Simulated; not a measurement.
System: CsAg, net charge 0, singlet state. SMILES: [Ag][Cs]

Atoms: Cs1, Ag2. Bonds: Cs1-Ag2.

Optimised bond lengths (Å) and angles (degrees) at several levels: HF/def2-TZVP with the program; r2SCAN/def2-TZVP with the program; PBE0/def2-TZVP with the program.

```
coordinate  HF/def2-TZVP  r2SCAN/def2-TZVP  PBE0/def2-TZVP
----------  ------------  ----------------  --------------
Cs1-Ag2              [?]             3.250           3.303
```

### Question
Some entries are withheld; supply them.

### Answer

- Cs1-Ag2, HF/def2-TZVP: 3.632
